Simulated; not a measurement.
`C=N[SiH](C)Cl` + `[OH][SbH2]` → `C[SiH](Cl)[SbH2]` + `C=NO`  (formal exchange of groups at the Si–N bond)

Gas-phase electronic energies from the program, PBE0-D4/def2-TZVP geometries. CCSD(T)/CBS is the MP2 limit (def2-TZVPP, def2-QZVPP) plus CCSD(T) − MP2 in def2-TZVPP, frozen cores. This one scheme is used for every species. DFT in def2-TZVPP. B3LYP here is the variant with VWN-RPA as its local correlation; programs differ in this. def2 core potentials past Kr. For Sb outer-core shells are correlated without core-valence functions, which leaves a few kJ/mol of doubt a bond. One conformer a species, not always the lowest.

`C=N[SiH](C)Cl`:

Z-matrix (Å, degrees):
```
Si
N 1 1.727
Cl 1 2.075 2 111.7
C 1 1.851 2 109.4 3 120.6
H 1 1.480 2 107.3 3 -116.6
C 2 1.257 1 127.7 3 0.1
H 4 1.093 1 109.9 2 57.5
H 4 1.092 1 110.6 2 177.6
H 4 1.092 1 110.5 2 -62.2
H 6 1.096 2 120.2 1 -179.8
H 6 1.100 2 123.8 1 0.3
```

`[OH][SbH2]`:

Z-matrix (Å, degrees):
```
Sb
O 1 1.974
H 1 1.713 2 94.3
H 1 1.713 2 94.3 3 90.9
H 2 0.960 1 109.6 3 134.5
```

`C[SiH](Cl)[SbH2]`:

```xyz
10

C     0.436   -0.100    1.304
Si   -0.890   -0.053   -0.002
Cl   -2.079    1.611    0.322
Sb   -0.018    0.101   -2.417
H    -0.011   -0.133    2.300
H     1.059   -0.987    1.168
H     1.074    0.784    1.235
H    -1.782   -1.237    0.116
H     1.042   -1.209   -2.113
H     1.169    1.224   -1.914
```

`C=NO`:

```xyz
6

C     0.772   -0.137    0.391
N     0.006    0.456   -0.420
O    -1.274   -0.053   -0.387
H     1.799    0.206    0.425
H     0.436   -0.952    1.029
H    -1.739    0.480   -1.038
```

```csv
level,ΔE (kJ/mol),difference from CCSD(T)/CBS
B3LYP-D4,177.1,-6.4
PBE,150.9,-32.6
r2SCAN,171.3,-12.2
B3LYP,178.9,-4.6
HF/def2-TZVPP,209.2,25.7
CCSD/def2-TZVPP,183.8,0.3
CCSD(T)/def2-TZVPP,179.4,-4.1
MP2/def2-QZVPP,194.1,10.6
MP2/CBS(def2),194.1,10.6
CCSD/CBS(def2),187.9,4.4
CCSD(T)/CBS,183.5,0
```

Largest T1 diagnostic among the species: 0.014.

From PBE to PBE0 (25 % exact exchange), in def2-TZVPP and without D4, ΔE moves by +9.8 kJ/mol. In def2-TZVPP, CCSD(T) changes the Hartree–Fock value by −29.8 kJ/mol (the triples alone add −4.4 kJ/mol) and MP2 changes it by −19.1 kJ/mol.

CCSD(T)/CBS has its own doubt, a few kJ/mol and more with outer-core shells, so smaller differences from it don't rank the levels.

Wall-clock times of runs on species here (5 to 11 atoms): PBE0-D4/def2-TZVPP single point (4 runs), 0.6 to 4.4 s each on 2 to 4 threads; B3LYP-D4/def2-TZVPP single point (4 runs), 0.8 to 7 s each on 2 to 4 threads; PBE0-D4/def2-TZVP relaxation (4 runs), 5.5 to 30 s each on 2 to 4 threads; PBE0-D4/def2-TZVP vibrational analysis (3 runs), 16 s to 3.2 min each on 2 to 4 threads; CCSD(T)/def2-QZVPP single point, 72 s on 4 threads; CCSD(T)/def2-TZVPP single point (4 runs), 5.5 s to 3.6 min each on 2 to 4 threads. They ran on Arm Neoverse V1 or Arm Neoverse V2. The hosts were shared, so the times are rough. The program was a development build.
